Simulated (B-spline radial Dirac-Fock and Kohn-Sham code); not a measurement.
Db³⁺: non-radiative channels of the L3 vacancy

System: Db³⁺, configuration [Rn] 5f14 6d2 (predicted ground configuration).

Level of theory: one-electron (LDA, Dirac) transition rates at Dirac-Fock energies; a radial B-spline solver. Kinetic energies are configuration averages from the vacuum level; the two-hole energies are estimated from single-hole states.

```
transition  kinetic energy (eV)  width (meV)  share (%)
   L3-M1M3               8614.0          176        3.3
   L3-M2M3               9066.8          303        5.6
   L3-M1M5               9635.7         87.8        1.6
   L3-M2M5              10095.6         81.0        1.5
   L3-M3M3              10868.3          305        5.7
   L3-M3M4              11573.1          351        6.5
   L3-M3M5              11908.9          409        7.6
   L3-M4M4              12272.7         45.4        0.8
   L3-M4M5              12600.8          894       16.6
   L3-M5M5              12933.2          540       10.1
   L3-M2N3              13681.2         54.6        1.0
   L3-M3N1              14747.6         49.0        0.9
   L3-M3N2              14966.7         75.7        1.4
   L3-M3N3              15477.7          135        2.5
   L3-M3N4              15817.4         87.1        1.6
   L3-M3N5              15905.9          100        1.9
   L3-M4N3              16188.2         57.2        1.1
   L3-M5N3              16516.0         74.9        1.4
   L3-M4N5              16617.2          154        2.9
   L3-M5N4              16856.3          186        3.5
   L3-M5N5              16946.1          215        4.0
   L3-M5N6              17394.8         61.1        1.1
   L3-M5N7              17422.1         50.9        0.9
   L3-M5O5              17992.3         47.3        0.9
```

The listed channels hold 85 % of the non-radiative rate. Summed by principal shells, of 5.37 eV in all: LMM 60.4 %, LMN 28.1 %, LMO 6.4 %, LNN 3.0 %, LNO 1.3 %, LMP 0.5 %.

Values without a named source are computed, but for edge energies of neutral atoms, which are taken from tables.
